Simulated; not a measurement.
A set of 12 reactions (ligand exchange), with CCSD(T)/CBS values in kJ/mol:

```csv
reaction,ΔE
`Cl[B](Cl)[GeH3]` + CH₃OH → `COB(Cl)Cl` + GeH₄,-139.8
`B[CH2][GeH3]` + `OC(O)F` → `OC(F)[O][GeH3]` + `BC`,-25.1
`[OH][Ti]([F])([F])[F]` + HBr → `[F][Ti]([F])([F])[Br]` + H₂O,-21.3
`BC(C)=S` + `CC(N)O` → `BNC(C)O` + `CC=S`,-114.9
`C[O][Zr]([OH])([SeH])[O]C` + `CC(C)(C)N` → `C[O][Zr]([OH])([NH]C(C)(C)C)[O]C` + H₂Se,50.4
`[OH][Al]([SH])[O][SiH3]` + H–F → `[OH][Al]([F])[O][SiH3]` + H₂S,-66.3
`[AlH2]/[N]=C\[SeH]` + `CCO` → `CC[O][AlH2]` + `N=C[SeH]`,-41.4
`S=C[SiH2][SeH]` + HBr → `S=C[SiH2]Br` + H₂Se,-32.1
`[NH2][Ga]([SH])[Cl]` + CH₃OH → `C[O][Ga]([NH2])[Cl]` + H₂S,36.3
`[F][SnH]([Cl])[GeH3]` + NH₃ → `[NH2][SnH]([F])[Cl]` + GeH₄,45.9
`F[SiH2][CH2][AlH2]` + `[NH2][AlH2]` → `F[SiH2][NH][AlH2]` + `[CH3][AlH2]`,-55.8
`C=C([SiH3])NC` + `N=C(O)F` → `N=C(F)O[SiH3]` + `C=CNC`,-71.6
```

Calculated with an electronic-structure code (gas phase, PBE0-D4/def2-TZVP geometries, no zero-point term in ΔE). CBS: MP2 limit from def2 TZ/QZ plus the TZ coupled-cluster correction, frozen cores. This one scheme is used for every species. DFT in def2-TZVPP. B3LYP here is the variant with VWN-RPA as its local correlation; programs differ in this. def2 core potentials past Kr. For Br, Ga, Ge, Se, Sn, Ti, Zr outer-core shells are correlated without core-valence functions, which leaves a few kJ/mol of doubt a bond. Scalar relativity is left out up to krypton. One conformer a species, not always the lowest. Close contacts that the SMILES don't draw, and that count in the energies: S···B 2.13 Å in `BC(C)=S`.

**Question.** Give the mean, mean absolute and largest difference (level minus CCSD(T)/CBS, kJ/mol) for: PBE-D4, r2SCAN-D4, PBE0-D4, B3LYP-D4, ωB97X-V, ωB97M-V, B2PLYP, r2SCAN, PBE0, B3LYP, HF/def2-TZVPP, HF/def2-QZVPP, MP2/def2-QZVPP, MP2/CBS(def2). (Best estimate.)

**Answer.** Computed: 
```
         level  mean  mean absolute  largest
        PBE-D4   7.1            7.1     21.5
     r2SCAN-D4   1.7            4.1     16.4
       PBE0-D4   5.7            5.8     14.2
      B3LYP-D4  -1.1            3.7     -8.7
       ωB97X-V  -1.5            3.7     10.6
       ωB97M-V  -0.7            3.0     -9.2
        B2PLYP  -2.4            4.3     -9.2
        r2SCAN   1.9            4.4     16.4
          PBE0   5.8            5.8     13.6
         B3LYP  -1.2            5.4    -11.1
 HF/def2-TZVPP  -8.4           14.0    -25.6
 HF/def2-QZVPP  -9.4           15.0    -26.0
MP2/def2-QZVPP  -0.5            1.8     -5.0
 MP2/CBS(def2)   0.6            2.2     -6.6
```

The largest T1 diagnostic in the set is 0.023, for `[OH][Ti]([F])([F])[F]` (customary mark 0.02).

CCSD(T)/CBS is a level of theory with its own doubt, and the functionals carry their triple-zeta basis error, so these figures describe this set and don't rank the functionals.

Wall-clock times of runs on species here (2 to 28 atoms): PBE-D4/def2-TZVPP single point (43 runs), 0.2 to 6 s each on 2 to 10 threads, plus one NVIDIA H100 GPU for 2 of the runs; B97M-V/def2-TZVPP single point (38 runs), 0.45 to 16 s each on 2 to 10 threads, plus one NVIDIA H100 GPU for 2 of the runs; wB97M-V/def2-TZVPP single point (43 runs), 0.55 to 26 s each on 2 to 10 threads, plus one NVIDIA H100 GPU for 2 of the runs; PBE0-D4/def2-TZVP vibrational analysis (37 runs), 0.8 s to 5.1 min each on 2 to 4 threads, plus one NVIDIA H100 GPU for one of the runs. They ran on various AMD EPYC, Arm Neoverse and Intel Xeon processors (where recorded). Some hosts and some GPUs were shared with other jobs. The program was a development build.
